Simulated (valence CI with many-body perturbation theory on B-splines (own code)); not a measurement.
# E1 transitions of Db⁷⁴⁺

Computed by valence CI with perturbative core correlation (CI+MBPT): three valence electrons over a frozen Dirac-Fock core [Ar] 3d10, a basis of 11 s, 11 p, 10 d, 8 f, 5 g, 2 h functions for each j, with the one-electron correlation potential Σ1 (screened to all orders), the two-electron term Σ2, the three-electron term Σ3, Breit, model QED; selected single and double excitations, second order for the rest, scaled by the run's own slope (own B-spline code, finite nucleus).

The last digits are not significant, and no measured levels were compared; by estimate large intervals hold to a few tenths of a per cent, small ones and those within an open d or f shell to about a per cent.

Lines 201 to 250 of 568 in falling wavelength, among levels below 2658.0 eV, chosen from the strongest by gf and those to the six lowest levels. Wavelengths and rates use the calculated energies. Electric multipoles are in the length gauge with retardation, E1 and E2 with the static RPA response of the core. Weak lines are less certain than strong ones. Lines between different terms over intervals too small for the method are left out, as are lines whose strength nearly cancels. The highest levels of a list are the least certain.

Levels are named by their leading jj configuration (3d3/2^4 stands for four electrons in 3d with j = 3/2), which in mixed levels can hold well under half, so a name can repeat and another be missing. Letters in brackets count levels of one name in rising energy.

```tsv
λ vac (nm)	Upper	Lower	A (s⁻¹)	S (a.u.)
3.079	(4s 4d3/2 4d5/2) J=3/2 [a]	(4s 4p3/2 4d3/2) J=1/2 [a]	3.85e+11	2.22e-02
3.078	(4s 4d5/2 4f5/2) J=3/2 [a]	(4s 4p3/2 4f5/2) J=5/2 [a]	4.87e+11	2.80e-02
3.077	(4s 4d5/2 4f7/2) J=11/2 [a]	(4s 4p3/2 4f7/2) J=9/2 [a]	4.00e+11	6.90e-02
3.076	(4s 4d3/2 4d5/2) J=3/2 [a]	(4s 4p3/2 4d3/2) J=3/2 [a]	7.99e+11	4.59e-02
3.072	(4s^2 4f5/2) J=5/2	(4s^2 4d3/2) J=3/2	9.38e+11	8.05e-02
3.072	(4s 4p3/2 4f5/2) J=3/2 [b]	(4s 4p3/2 4d3/2) J=1/2 [b]	1.05e+12	5.99e-02
3.070	(4s 4d3/2 4f5/2) J=3/2 [a]	(4s 4d3/2^2) J=3/2	6.25e+11	3.57e-02
3.068	(4s 4d5/2 4f7/2) J=5/2 [a]	(4s 4p3/2 4f7/2) J=7/2 [b]	3.34e+11	2.86e-02
3.068	(4s 4d5/2 4f7/2) J=3/2 [a]	(4s 4p3/2 4f7/2) J=5/2 [a]	3.97e+11	2.26e-02
3.067	(4p1/2 4p3/2 4f5/2) J=3/2 [b]	(4p1/2 4p3/2 4d3/2) J=1/2 [b]	8.32e+11	4.74e-02
3.066	(4s 4p1/2 4d5/2) J=5/2 [a]	(4s 4p1/2 4p3/2) J=3/2 [a]	1.52e+12	1.30e-01
3.065	(4s 4d5/2 4f5/2) J=3/2 [b]	(4s 4d3/2 4d5/2) J=3/2 [b]	1.00e+12	5.70e-02
3.062	(4p1/2 4p3/2 4d5/2) J=5/2 [b]	(4p1/2 4p3/2^2) J=5/2	2.95e+11	2.50e-02
3.060	(4p1/2 4d5/2^2) J=5/2	(4p1/2 4p3/2 4d5/2) J=5/2 [a]	1.53e+12	1.30e-01
3.060	(4s 4p3/2 4d5/2) J=3/2 [b]	(4s 4p3/2^2) J=1/2	1.36e+12	7.71e-02
3.060	(4s 4d3/2 4f5/2) J=5/2 [b]	(4s 4d3/2^2) J=5/2	5.30e+11	4.49e-02
3.058	(4s 4d5/2 4f5/2) J=1/2 [a]	(4s 4p3/2 4f5/2) J=1/2	1.31e+12	3.71e-02
3.057	(4s 4d3/2 4f5/2) J=3/2 [b]	(4s 4d3/2^2) J=1/2	9.32e+11	5.26e-02
3.057	(4p1/2 4p3/2 4d5/2) J=7/2 [b]	(4p1/2 4p3/2^2) J=5/2	2.22e+12	2.51e-01
3.056	(4s 4p3/2 4f5/2) J=5/2 [b]	(4s 4p3/2 4d3/2) J=3/2 [b]	1.45e+12	1.23e-01
3.053	(4p1/2 4p3/2 4d5/2) J=5/2 [b]	(4p1/2 4p3/2^2) J=3/2	2.51e+12	2.11e-01
3.053	(4p1/2 4d5/2^2) J=3/2	(4p1/2 4p3/2 4d5/2) J=3/2 [a]	1.50e+12	8.41e-02
3.052	(4s 4p1/2 4f5/2) J=3/2	(4s 4p1/2 4d3/2) J=1/2	6.01e+11	3.38e-02
3.049	(4s 4d3/2 4f5/2) J=5/2 [a]	(4s 4d3/2^2) J=3/2	5.30e+11	4.45e-02
3.046	(4s 4d5/2 4f7/2) J=7/2 [a]	(4s 4p3/2 4f7/2) J=7/2 [a]	2.95e+11	3.29e-02
3.046	(4s 4d5/2 4f5/2) J=5/2 [b]	(4s 4d3/2 4d5/2) J=5/2 [b]	8.65e+11	7.24e-02
3.046	(4s 4p3/2 4d5/2) J=7/2 [a]	(4s 4p3/2^2) J=5/2	1.49e+12	1.66e-01
3.043	(4s 4d3/2 4f5/2) J=1/2	(4s 4d3/2^2) J=1/2	1.25e+12	3.48e-02
3.043	(4s 4d5/2 4f5/2) J=7/2 [b]	(4s 4p3/2 4f5/2) J=7/2	4.31e+11	4.80e-02
3.042	(4s 4d5/2 4f5/2) J=1/2 [a]	(4s 4p3/2 4f5/2) J=3/2 [a]	1.25e+12	3.46e-02
3.037	(4s 4d3/2 4d5/2) J=7/2 [b]	(4s 4p3/2 4d3/2) J=5/2 [a]	2.75e+11	3.04e-02
3.033	(4s 4p3/2 4d5/2) J=5/2 [b]	(4s 4p3/2^2) J=3/2	1.83e+12	1.51e-01
3.032	(4p1/2 4d3/2 4f5/2) J=1/2	(4p1/2 4d3/2^2) J=1/2	1.12e+12	3.09e-02
3.031	(4p1/2 4d5/2^2) J=9/2	(4p1/2 4p3/2 4d5/2) J=9/2	6.13e+11	8.42e-02
3.030	(4s 4d3/2 4f5/2) J=7/2 [b]	(4s 4d3/2^2) J=5/2	1.57e+12	1.73e-01
3.030	(4s 4d5/2 4f5/2) J=9/2 [a]	(4s 4p3/2 4f5/2) J=9/2	6.19e+11	8.49e-02
3.029	(4s 4p3/2 4f5/2) J=3/2 [a]	(4s 4p3/2 4d3/2) J=1/2 [a]	1.15e+12	6.31e-02
3.026	(4s 4p3/2 4f7/2) J=7/2 [a]	(4s 4p3/2 4d3/2) J=5/2 [b]	1.18e+12	1.30e-01
3.023	(4s 4d5/2 4f7/2) J=11/2 [b]	(4s 4p3/2 4f7/2) J=9/2 [a]	3.62e+11	5.93e-02
3.023	(4s 4d5/2 4f5/2) J=7/2 [b]	(4s 4d3/2 4d5/2) J=7/2 [b]	3.50e+11	3.82e-02
3.020	(4s 4d5/2 4f5/2) J=3/2 [a]	(4s 4d3/2 4d5/2) J=3/2 [a]	1.54e+12	8.38e-02
3.020	(4s 4d5/2 4f7/2) J=1/2	(4s 4p3/2 4f7/2) J=3/2	1.57e+12	4.26e-02
3.018	(4s 4p3/2 4f5/2) J=5/2 [a]	(4s 4p3/2 4d3/2) J=3/2 [a]	1.75e+12	1.42e-01
3.017	(4s 4p1/2 4d5/2) J=5/2 [b]	(4s 4p1/2 4p3/2) J=5/2	2.91e+11	2.37e-02
3.016	(4s 4p3/2 4f5/2) J=7/2	(4s 4p3/2 4d3/2) J=5/2 [a]	1.79e+12	1.94e-01
3.016	(4p1/2 4d3/2 4f5/2) J=5/2	(4p1/2 4d3/2^2) J=5/2	8.09e+11	6.57e-02
3.014	(4p1/2 4p3/2 4f5/2) J=7/2 [b]	(4p1/2 4p3/2 4d3/2) J=5/2 [b]	2.26e+12	2.44e-01
3.013	(4s 4d5/2^2) J=5/2	(4s 4p3/2 4d5/2) J=5/2 [a]	1.80e+12	1.46e-01
3.012	(4s 4p3/2 4f5/2) J=1/2	(4s 4p3/2 4d3/2) J=1/2 [a]	9.38e+11	2.53e-02
3.010	(4s 4d5/2 4f7/2) J=7/2 [b]	(4s 4p3/2 4f7/2) J=7/2 [b]	4.27e+11	4.60e-02
```

The calculation behind this needed 1.7 min on one thread of AMD EPYC 7R43 (Zen 3). The host was shared with other jobs.
